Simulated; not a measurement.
All-electron atom: Xe in [Kr] 4d9 5s2 5p6 6s1 (not the ground configuration). All-electron calculation, scalar-relativistic Kohn-Sham, r2SCAN, spin-polarised, spherical densities, finite nucleus; open shells are filled with parallel spins first (spin-orbit coupling, left out, can overturn this in heavy ions); meta-GGA in the generalised Kohn-Sham scheme; Fermi nuclear charge, rms radius 4.7859 fm. Program: a radial shooting solver on a logarithmic mesh with Libxc functionals.

Radial electron density D(r) = 4 pi r^2 rho(r):

```
   r/bohr * D(r) (the largest magnitude, 91.2, reaches the edge; | marks zero)
 0.004662 |             *
 0.006421 |                    *
 0.008913 |                             *
  0.01227 |                                     *
  0.01704 |                                         *
  0.02347 |                                        *
  0.03257 |                                    *
  0.04486 |                                      *
  0.06178 |                                                *
  0.08576 |                                                      *
   0.1181 |                                             *
   0.1639 |                                      *
   0.2258 |                                             *
   0.3109 |                                    *
   0.4316 |                *
   0.5944 |                *
   0.8251 |              *
    1.136 |      *
    1.565 |   *
    2.172 |  *
    2.992 |*
    4.153 *
    5.719 *
    7.939 *
    10.93 *
    15.06 *
```

D(r) has 4 maxima, at r = 0.0186, 0.0824, 0.237, 0.665 bohr, and minima at 0.0361, 0.155, 0.494 bohr, inside which lie 1.98, 11.14, 28.98 electrons.

Timing: the run behind this took 0.25 s on one thread (processor not recorded).
